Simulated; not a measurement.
Task: Neutral flerovium, configuration [Rn] 5f14 6d10 7s2 7p2 (a chosen configuration; the ground configuration is not known). Calculated with a radial shooting solver on a logarithmic mesh with Libxc functionals: scalar-relativistic Kohn-Sham, r2SCAN, spin-polarised, spherical densities, finite nucleus; open shells are filled with parallel spins first (spin-orbit coupling, left out, can overturn this in heavy ions); meta-GGA in the generalised Kohn-Sham scheme; Fermi nuclear charge, rms radius 6.1 fm (estimated from 0.836 A^(1/3) + 0.57 fm); hard spherical wall at 10 bohr. Some entries of the table are withheld. Estimate them.

orbital  occ.  eigenvalue (hartree)  <1/r> (bohr^-1)
1s up       1             -7424.337            196.4
1s down     1             -7424.336            196.4
2s down     1             -1526.961            46.36
2s up       1             -1526.961            46.36
2p up       3             -1131.596            32.17
2p down     3             -1131.596            32.17
3s up       1             -411.8961            16.42
3s down     1             -411.8959            16.42
3p up       3             -306.5070            12.61
3p down     3             -306.5068            12.61
3d up       5             -244.7929            11.29
3d down     5             -244.7928            11.29
4s up       1             -119.1487            7.154
4s down     1             -119.1484            7.154
4p up       3             -85.03102            5.751
4p down     3             -85.03070            5.751
4d up       5             -61.47566            5.127
4d down     5             -61.47534            5.127
4f up       7             -39.97271            4.754
4f down     7             -39.97240            4.754
5s up       1             -31.54882            3.376
5s down     1             -31.54786            3.376
5p up       3             -20.22992            2.743
5p down     3             -20.22924            2.743
5d up       5             -11.57382            2.350
5d down     5             -11.57301            2.350
6s up       1              -6.04021            1.558
6s down     1              -6.03766            1.558
5f up       7              -3.66532            1.926
5f down     7              -3.66410            1.926
6p up       3              -2.90632            1.191
6p down     3              -2.90629            1.191
6d up       5              -0.64637           0.8359
6d down     5              -0.63970           0.8448
7s up       1              -0.59738              (1)
7s down     1              -0.56089              (2)
7p up       2                   (3)           0.3594
7p down     0                   (4)           0.3619
7d up       0               0.08941              (5)
7d down     0               0.12176              (6)
6f up       0               0.19360           0.1739
6f down     0               0.20574           0.1633

Result: 
(1) 7s up <1/r> (bohr^-1): 0.5840
(2) 7s down <1/r> (bohr^-1): 0.6053
(3) 7p up eigenvalue (hartree): -0.13971
(4) 7p down eigenvalue (hartree): -0.06278
(5) 7d up <1/r> (bohr^-1): 0.2088
(6) 7d down <1/r> (bohr^-1): 0.1857

Timing: the calculation behind this took 0.3 s on one thread (processor not recorded).
